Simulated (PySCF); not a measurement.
**`[O+]#[C-]->[Pt](<-[C-]#[O+])(<-[C-]#[O+])<-[C-]#[S+]`, C4O3PtS: shieldings with and without spin–orbit coupling**

Geometry (Å), atoms numbered from 1 in this order:
```xyz
9

Pt    0.004   -0.009    0.004
C    -0.007   -0.005    1.931
S    -0.002   -0.007    3.475
C     1.863   -0.013   -0.694
O     2.947   -0.009   -1.041
C    -0.894    1.597   -0.749
O    -1.407    2.537   -1.136
C    -0.920   -1.612   -0.725
O    -1.452   -2.549   -1.090
```

Level of theory for the GIAO shieldings: PBE0/pcSseg-1 (x2c-TZVPall-2c with s functions decontracted on Pt, pcSseg-1 with s functions decontracted on S), isolated molecule, Gaussian nuclear model, structure from PBE0-D3(BJ)/def2-SVP (PySCF 2.14 with density-fitted X2C routines).

Equivalent atoms are averaged.

Isotropic shieldings, spin-free X2C:
```tsv
atoms	σ (ppm)
Pt1	3236
S3	93.7
O5/O7/O9	-89.1
C2	-154.4
C4/C6/C8	-20.3
```

Task: Give the shieldings of the two-component calculation and the changes.

Result: 
```
   atoms  place against the nearest atom past Zn  spin change  σ, full (ppm)
     Pt1                                  itself        +4669           7906
      S3                            2 bonds away        +24.0          117.6
O5/O7/O9                            2 bonds away         -0.5          -89.6
      C2                                  bonded        +28.6         -125.9
C4/C6/C8                                  bonded        +20.7            0.4
```

Spin change: spin–orbit X2C less spin-free X2C; at a heavy nucleus it also holds the spin-dependent field terms, which shield all compounds of the element alike (a few ppm at F already). Among H and C the largest spin change is at C2 (bonded): shielded by 28.6 ppm, so its chemical shift falls against a spin-free estimate.

Task: How much does spin–orbit coupling lower the total energy, and what happens to the HOMO–LUMO gap?

Result: With screened-nuclear spin–orbit coupling the energy falls by 468.3 eV, nearly all of it in the cores of the heavy atoms; the gap goes from 5.44 to 5.36 eV.

Time and hardware: of two timed runs behind this (inputs of 9 atoms), the shorter needed 93 s of wall time and the longer 6.7 min, on one thread of Intel Xeon 6975P-C. The hosts were shared with other jobs, which can slow a run.
